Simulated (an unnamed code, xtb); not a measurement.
# Two isomers of C4H11NSe

Structure a: `CNCC[Se]C`, a singlet. Structure b: `CC[C@H]([SeH])CN`, a singlet. Both are isolated molecules in the gas phase, relaxed with B3LYP-D3(BJ)/def2-SVP, each in the lowest conformer that the search found.

a (Å):

```csv
atom,x (Å),y (Å),z (Å)
C,0.0075,-1.6043,0.4681
C,0.5023,0.6471,-0.3101
C,1.4168,1.8566,-0.1618
C,2.3283,1.5561,2.6637
N,0.8983,-0.4627,0.5383
Se,1.3035,2.8124,1.5581
H,-0.1563,-1.9951,-0.5614
H,-0.9812,-1.3301,0.8722
H,0.3994,-2.4270,1.0857
H,1.8500,-0.7465,0.3062
H,-0.5264,0.9378,-0.0375
H,0.4683,0.3643,-1.3907
H,1.1567,2.6149,-0.9156
H,2.4716,1.5834,-0.3331
H,3.3758,1.5206,2.3310
H,2.2885,1.9330,3.6954
H,1.8634,0.5663,2.5911
```

b (Å):

```yaml
atoms:
  - { symbol: C, position_ang: [2.1134, -0.8720, -0.1232] }
  - { symbol: C, position_ang: [1.8271, 0.4710, -0.7878] }
  - { symbol: C, position_ang: [0.3669, 0.9214, -0.7379] }
  - { symbol: C, position_ang: [0.1512, 2.3347, -1.3097] }
  - { symbol: N, position_ang: [0.3556, 2.5135, -2.7357] }
  - { symbol: Se, position_ang: [-0.8492, -0.3231, -1.7357] }
  - { symbol: H, position_ang: [1.5775, -1.6865, -0.6339] }
  - { symbol: H, position_ang: [3.1890, -1.1062, -0.1497] }
  - { symbol: H, position_ang: [1.7969, -0.8689, 0.9335] }
  - { symbol: H, position_ang: [2.4276, 1.2589, -0.2949] }
  - { symbol: H, position_ang: [2.1594, 0.4416, -1.8401] }
  - { symbol: H, position_ang: [0.0088, 0.9062, 0.3035] }
  - { symbol: H, position_ang: [-1.0629, -1.2376, -0.5996] }
  - { symbol: H, position_ang: [-0.8713, 2.6639, -1.0661] }
  - { symbol: H, position_ang: [0.8367, 3.0143, -0.7701] }
  - { symbol: H, position_ang: [1.2704, 2.1777, -3.0333] }
  - { symbol: H, position_ang: [-0.3476, 2.0126, -3.2785] }
```

Runs give these differences E(b) − E(a): GFN2-xTB −1.9 kcal/mol; HF/STO-3G +4.6 kcal/mol (at GFN2-xTB geometries); r2SCAN-D4/def2-SVP −8.2 kcal/mol (at GFN2-xTB geometries).

Q: Estimate E(b) − E(a) at the level CCSD(T)/def2-SVP + ΔMP2/def2-TZVPP.

A: Calculated at CCSD(T)/def2-SVP + ΔMP2/def2-TZVPP: E(b) − E(a) = −8.3 kcal/mol, so structure b lies lower.

Level by level:

```tsv
level	geometry	E(b) − E(a) (kcal/mol)	departure from the last row (kcal/mol)	job, with rough time for the two
GFN2-xTB	GFN2-xTB	−1.9	+6.4	optimisation
HF/STO-3G	GFN2-xTB	+4.6	+12.9	single point, 0.56 s
r2SCAN-D4/def2-SVP	GFN2-xTB	−8.2	+0.1	single point, 5.3 s
B3LYP-D3(BJ)/def2-SVP	B3LYP-D3(BJ)/def2-SVP	−6.9	+1.4	optimisation, 74 s
HF/def2-SVP	B3LYP-D3(BJ)/def2-SVP	−6.5	+1.8	part of the CCSD(T) run
MP2/def2-SVP	B3LYP-D3(BJ)/def2-SVP	−10.4	−2.1	part of the CCSD(T) run
CCSD(T)/def2-SVP	B3LYP-D3(BJ)/def2-SVP	−9.9	−1.6	single point
CCSD(T)/def2-SVP + ΔMP2/def2-TZVPP	B3LYP-D3(BJ)/def2-SVP	−8.3		single point, 2.5 min
```

As drawn, b has 2 C–C, 1 Se–H, 1 N–H in place of 1 C–N, 1 C–Se, 2 C–H.

HF/STO-3G puts the two in the other order. The largest departure from CCSD(T)/def2-SVP + ΔMP2/def2-TZVPP is that of HF/STO-3G, 12.9 kcal/mol. The last row adds to CCSD(T) the change of the MP2 difference between the two basis sets, here +1.6 kcal/mol.

With thermal terms from frequencies at re-optimised GFN2-xTB minima (ideal gas, soft modes damped towards free rotors, one conformer each, 298.15 K, 1 atm): the zero-point term adds −0.8 kcal/mol; ΔH is −9.2 and ΔG −8.8 kcal/mol.

The correlated steps freeze 14 core orbitals; the filled d shell of Se is correlated, in a basis made for valence electrons. Mirror images aren't counted in ΔG. Programs: unnamed code, xtb 6.7.1; the last row on 4 threads of Arm Neoverse V1 on a shared host.
